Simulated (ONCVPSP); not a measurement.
**Pseudopotentials across the periodic table**

Generated with ld1.x 7.5 (TM, RRKJ, ultrasoft, PAW), atompaw 4.2 or ONCVPSP 4.0.1. The cutoff is in Ry: for ld1.x and atompaw files where the sum of valence levels is converged to 10 mRy in a Bessel basis, for ONCV files where the hardest occupied wave has 1 mHa per electron of residual kinetic energy. The error is the largest all-electron minus pseudo excitation energy over each file’s own four to seven test configurations (ionisations up to +4, promotions, holes and added fractions of an electron), all of which were solved. The labels leave out finer settings (local radius, basis sizes, second energies), which also bear on the numbers. Spin-polarised tests are not counted. The rows are a selection from randomly drawn settings: files with unsolved tests, undetermined cutoffs or missed reference levels are left out.

```csv
element,potential,cutoff (Ry),largest error (meV),bound ghosts
B,"ONCV, PBEsol, scalar-relativistic, rc 1.45/2.60/2.65 (spd), local smoothed, core correction yes, reference 2s2 2p1, qcut 5.8/5/3.3, projectors 2/2/1",24,+161,none
Sc,"ONCV, PBE, scalar-relativistic, rc 1.50/1.55/2.15 (spd), local smoothed, core correction yes, reference 3s2 3p6 3d1 4s0.5, qcut 8.7/10.1/6, projectors 2/1/2",57,+13,none
Zr,"ONCV, PBE, scalar-relativistic, rc 1.55/1.50/2.70 (spd), local smoothed, core correction no, reference 4s2 4p6 4d2 5s0.5, qcut 6.3/4.6/6.9, projectors 2/2/2",92,+14,none
Mo,"ONCV, PW91, fully relativistic, rc 2.00/1.60/1.85 (spd), local smoothed, core correction yes, reference 4s2 4p6 4d5.5 5s0.5, qcut 7/9.1/5.4, projectors 2/3/2",50,+3.0,none
Tc,"ONCV, PBE, scalar-relativistic, rc 1.70/1.60/1.80 (spd), local smoothed, core correction yes, reference 4s2 4p6 4d5 5s1.5, qcut 8.3/10.7/8, projectors 2/2/2",57,-4.7,none
Ba,"ONCV, Wu-Cohen, scalar-relativistic, rc 2.85/2.50/3.10 (spd), local smoothed, core correction yes, reference 5s2 5p6 6s1, qcut 4/6.9/3.2, projectors 2/1/1",22,-65,none
Tb,"ONCV, LDA (Perdew-Wang 92), scalar-relativistic, rc 2.30/2.30/2.90 (spd), local smoothed, core correction yes, reference 5s2 5p6 5d1 6s1.75 6p0.25, qcut 6.2/4.8/6.3, projectors 2/2/1",22,-24,none
Bi,"ONCV, PBE, scalar-relativistic, rc 2.00/2.45 (sp), local smoothed, core correction yes, reference 6s2 6p3, qcut 2.7/3.3, projectors 2/1",52,-302,none
```

Fill in the row for Ra: ONCV, PBEsol, fully relativistic, rc 3.95/3.20/3.35 (spd), local smoothed, core correction no, reference 6p6 7s1.5, qcut 1.6/4.9/2.7, projectors 1/1/2.

cutoff 13 Ry, largest error -15 meV, bound ghosts: none.

Fill in the row for Pt: ONCV, LDA (Perdew-Zunger), non-relativistic, rc 1.50/1.85/2.40 (spd), local smoothed, core correction yes, reference 5s2 5p6 5d9 6s0.75, qcut 7.5/7.4/7.9, projectors 2/3/1.

cutoff 46 Ry, largest error +14 meV, bound ghosts: none.

Run times: 10 timed runs behind this needed 2.6 to 7.3 s of wall time each (median 4.4 s), on one thread (processor not recorded).
